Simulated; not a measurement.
`O[Si@H](Cl)[Si@H](F)Cl` + H₂ → `O[SiH](Cl)[SiH2]Cl` + H–F  (hydrogenolysis of the Si–F bond)

Calculated with an electronic-structure code (gas phase, PBE0-D4/def2-TZVP geometries, no zero-point term in ΔE). CCSD(T)/CBS adds triple-zeta CCSD(T) − MP2 to the extrapolated MP2 energy (def2 sets, frozen cores). This one scheme is used for every species. DFT in def2-TZVPP. Each species was taken in one conformer, which may not be the lowest.

`O[Si@H](Cl)[Si@H](F)Cl`:

Cartesian coordinates in Å:
```
O 0.582 -1.944 -0.092
Si -0.645 -0.863 -0.109
Cl -1.433 -0.616 -1.990
Si 0.184 1.245 0.511
F -0.820 2.413 0.104
Cl 1.918 1.468 -0.567
H 1.385 -1.713 -0.566
H -1.695 -1.422 0.768
H 0.524 1.433 1.940
```

H₂:

Cartesian coordinates in Å:
```
H -0.291 0.233 -0.017
H 0.291 -0.233 0.017
```

`O[SiH](Cl)[SiH2]Cl`:

Z-matrix (Å, degrees):
```
Si
Cl 1 2.060
Si 1 2.346 2 106.2
O 1 1.635 2 111.6 3 118.8
H 1 1.478 2 107.7 3 -124.9
Cl 3 2.072 1 103.8 2 80.1
H 3 1.483 1 113.9 2 -37.4
H 3 1.485 1 113.2 2 -163.6
H 4 0.961 1 117.0 2 -72.5
```

H–F:

Z-matrix (Å, degrees):
```
F
H 1 0.920
```

CCSD(T)/CBS gives +110.4 kJ/mol.

Another level gave +114.7 kJ/mol. Which?
A. r2SCAN0-D4/def2-TZVPP
B. r2SCAN/def2-TZVPP
C. revPBE/def2-TZVPP
D. revPBE-D4/def2-TZVPP

A. r2SCAN0-D4 114.7, revPBE 104.5, revPBE-D4 109.3, r2SCAN 119.7 kJ/mol.

What do rigid-rotor, harmonic-oscillator terms from PBE0-D4/def2-TZVP frequencies (298.15 K, 1 bar) make of the CCSD(T)/CBS value? (An estimate is asked.)

Computed: ΔZPE = +11.5 kJ/mol, ΔH = +119.8 kJ/mol, ΔS = 23 J/(mol·K), ΔG = +113.0 kJ/mol. Modes under 50 cm⁻¹ make the entropy rough.

Largest T1 diagnostic among the species: 0.011.

The D4 term adds +3.1 kJ/mol with B3LYP and +1.7 kJ/mol with PBE0; it sums over pairs of atoms, weighted by their polarisabilities, and B3LYP, whose exchange is more repulsive, gets the larger term. From r2SCAN to r2SCAN0 (25 % exact exchange), in def2-TZVPP and without D4, ΔE moves by −5.6 kJ/mol. Leaving LDA and LC-ωPBE aside and taking each functional with its dispersion term where it has one, the values, not all of them listed here, spread over 15.4 kJ/mol, from HSE06-D4 to r2SCAN-D4.

CCSD(T)/CBS has its own doubt, a few kJ/mol and more with outer-core shells, so smaller differences from it don't rank the levels.

B3LYP here is the variant with VWN-RPA as its local correlation; programs differ in this.

Wall-clock times of runs on species here (2 to 9 atoms): revPBE-D4/def2-TZVPP single point (4 runs), 0.1 to 2.5 s each; PBE0-D4/def2-TZVPP single point (4 runs), 0.05 to 4.8 s each; r2SCAN-D4/def2-TZVPP single point (4 runs), 0.2 to 6.5 s each; r2SCAN0-D4/def2-TZVPP single point (4 runs), 0.15 to 8 s each; PBE0-D4/def2-TZVP relaxation (4 runs), 0.15 to 75 s each; PBE0-D4/def2-TZVP vibrational analysis (4 runs), 0.15 s to 3 min each. They ran on 2 to 4 threads of Arm Neoverse V2 (where recorded). Some hosts were shared, and the program was a development build.
